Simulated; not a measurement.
Bh II, 106 electrons, occupied as [Rn] 5f14 6d4 7s2 (the NIST ground configuration).

Method: Dirac Kohn-Sham, Wu-Cohen GGA, spin-unpolarised, spherical densities, finite nucleus; open shells fill j = l - 1/2 first; Fermi nuclear charge, rms radius 5.97 fm (estimated from 0.836 A^(1/3) + 0.57 fm); computed with a radial shooting solver on a logarithmic mesh with Libxc functionals.

Energy parts (Ry):
| part | energy |
|---|---|
| total | -83580.1660 |
| kinetic | 113710.1806 |
| electron-nucleus | -226237.1024 |
| Hartree | 30222.7655 |
| exchange-correlation | -1276.0098 |

Orbitals (lengths in bohr, moments of r in powers of bohr; r(max) is where P^2 peaks):
orbital,occ.,eigenvalue (Ry),r(max),<r^2>,<1/r>
1s1/2,2,-12439.09,0.005947,0.0001653,166.1
2s1/2,2,-2472.393,0.03780,0.002367,43.78
2p1/2,2,-2403.588,0.02538,0.001554,44.12
2p3/2,4,-1786.880,0.03652,0.002704,27.22
3s1/2,2,-653.7101,0.1081,0.01551,15.53
3p1/2,2,-620.5576,0.09875,0.01364,15.52
3p3/2,4,-473.0351,0.1204,0.01962,11.02
3d3/2,4,-420.9249,0.09141,0.01443,10.92
3d5/2,6,-394.2942,0.09685,0.01597,10.19
4s1/2,2,-181.7398,0.2393,0.07007,6.637
4p1/2,2,-165.7962,0.2338,0.06836,6.549
4p3/2,4,-124.5591,0.2740,0.09296,5.014
4d3/2,4,-99.58422,0.2601,0.08907,4.845
4d5/2,6,-92.61172,0.2707,0.09625,4.584
4f5/2,6,-59.74113,0.2230,0.08408,4.362
4f7/2,8,-57.73132,0.2275,0.08728,4.265
5s1/2,2,-44.98474,0.4804,0.2768,3.049
5p1/2,2,-38.06746,0.4866,0.2900,2.942
5p3/2,4,-26.72053,0.5640,0.3935,2.346
5d3/2,4,-16.61919,0.5883,0.4568,2.135
5d5/2,6,-14.97596,0.6112,0.4962,2.027
5f5/2,6,-3.41023,0.6806,0.7975,1.595
5f7/2,8,-3.11001,0.6948,0.8429,1.551
6s1/2,2,-7.73593,0.9783,1.244,1.306
6p1/2,2,-5.45228,1.040,1.476,1.187
6p3/2,4,-3.41808,1.246,2.208,0.9289
6d3/2,4,-1.00282,1.591,4.615,0.6461
6d5/2,0,-0.87010,1.695,5.343,0.5984
7s1/2,2,-1.08057,2.378,8.219,0.4687

The highest occupied level is 6d3/2 at -13.644 eV. Summed over all electrons, <r^2> = 71.30 bohr^2, which gives a Langevin (diamagnetic) susceptibility term of -56.5 x 10^-6 cm^3/mol.

The calculation behind this took 0.18 s on one thread (processor not recorded).
